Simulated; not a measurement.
CH7GaSZn: where a starting geometry ends

The starting geometry of this gas-phase singlet was optimised with GFN2-xTB.

| atom | x (Å) | y (Å) | z (Å) |
| --- | --- | --- | --- |
| C | -2.3759 | 0.6262 | 0.9644 |
| Ga | 1.3104 | 0.7418 | 2.7457 |
| S | 1.7531 | -0.6331 | 0.8292 |
| Zn | -0.5965 | -0.2769 | 0.8368 |
| H | -2.5010 | 1.3254 | 0.1437 |
| H | -2.3575 | 1.1789 | 1.8994 |
| H | -3.2158 | -0.0582 | 0.9745 |
| H | 1.7827 | -1.7599 | 1.5343 |
| H | 0.1722 | -0.1021 | 3.4494 |
| H | 0.7543 | 2.0423 | 2.0935 |
| H | 2.6660 | 0.7868 | 3.4602 |

Problem. Predict what it relaxes into with PBE0-D3(BJ)/def2-SVP.

Solution. A new bond forms, giving a structure with H9 bridging Zn4 and Ga2, given below by its coordinates. Contacts that close: Zn4–H9 (2.73 → 1.77 Å).

The energy falls by 0.62 eV over 71 steps:

```csv
step,E − E(last) (eV)
1,0.618
9,0.089
17,0.002
24,0.001
32,0.001
40,0.001
48,0.000
55,0.000
63,0.000
71,0.000
```

Final geometry (Å):

```xyz
11

C    -2.5410    0.2907    1.0369
Ga    1.7563    0.8050    2.7970
S     1.5029    0.0014    0.5299
Zn   -0.6528    0.4500    1.4979
H    -2.6724   -0.1032    0.0180
H    -3.0357    1.2731    1.0937
H    -3.0570   -0.3832    1.7388
H     1.4511   -1.3166    0.8269
H     0.0670    1.0197    3.0169
H     2.3822    2.2290    2.6787
H     2.1917   -0.3948    3.6967
```

No frequencies were run, so the end isn't proven a minimum. Run with an electronic-structure code, 5.8 min on 2 threads of Arm Neoverse V1 (shared host).
